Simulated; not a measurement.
Compare A (`O[SiH2]C1=NC1`) with its isomer B (`NC1=C[SiH2]O1`).

Computed with an electronic-structure code on PBE0-D4/def2-TZVP structures; ΔE is electronic, products minus reactants. CCSD(T)/CBS adds triple-zeta CCSD(T) − MP2 to the extrapolated MP2 energy (def2 sets, frozen cores). DFT in def2-TZVPP. B3LYP here is the variant with VWN-RPA as its local correlation; programs differ in this. Each species was taken in one conformer, which may not be the lowest.

A:

```xyz
10

O    -1.6101   -1.8029   -0.3158
Si   -0.2895   -0.9940   -0.8447
C     0.1007    0.4419    0.2708
N    -0.2611    0.9421    1.3668
C     0.8774    1.6180    0.6602
H    -1.6939   -1.9743    0.6237
H    -0.5934   -0.4855   -2.1990
H     0.9387   -1.8297   -0.8674
H     0.6672    2.5818    0.2058
H     1.8640    1.5026    1.0995
```

B:

```xyz
10

N     0.612   -1.009    1.465
C     0.180   -0.295    0.401
C     0.709    0.019   -0.815
Si   -0.885    0.822   -1.088
O    -1.092    0.207    0.513
H     1.595   -1.199    1.532
H     0.118   -0.868    2.330
H     1.677   -0.227   -1.214
H    -1.016    2.302   -1.112
H    -1.898    0.250   -2.012
```

**Question.** Which is lower in electronic energy at CCSD(T)/CBS, and by how much? (Best estimate.)

**Answer.** The program gave: B, by 64.3 kJ/mol.

**Question.** Give E(B) − E(A) in kJ/mol with B3LYP, B3LYP-D4, MP2/def2-TZVPP, CCSD/def2-TZVPP, r2SCAN-D4, HF/def2-TZVPP, PBE-D4. (Best estimate.)

**Answer.** The program gave: B3LYP -69.2, B3LYP-D4 -71.7, MP2/def2-TZVPP -62.3, CCSD/def2-TZVPP -61.5, r2SCAN-D4 -82.7, HF/def2-TZVPP -70.0, PBE-D4 -79.5. None reverses the order clearly.

Largest T1 diagnostic: 0.013.

From PBE to PBE0 (25 % exact exchange), in def2-TZVPP and without D4, E(B) − E(A) moves by −7.2 kJ/mol. In def2-TZVPP, CCSD(T) changes the Hartree–Fock value by +9.3 kJ/mol (the triples alone add +0.8 kJ/mol) and MP2 changes it by +7.7 kJ/mol.

Wall-clock times of runs on species here (10 atoms): PBE-D4/def2-TZVPP single point (2 runs), 2.1 to 2.4 s each; PBE0-D4/def2-TZVPP single point (2 runs), 2.3 to 2.9 s each; B3LYP-D4/def2-TZVPP single point (2 runs), 3.7 to 3.8 s each; PBE0-D4/def2-TZVP relaxation (2 runs), 22 to 34 s each; CCSD(T)/def2-TZVPP single point (2 runs), 82 s to 1.7 min each; PBE0-D4/def2-TZVP vibrational analysis, 2.3 min. They ran on 4 threads of Arm Neoverse V1 or virtual AMD Turin. The hosts were shared with other jobs. The program was a development build.
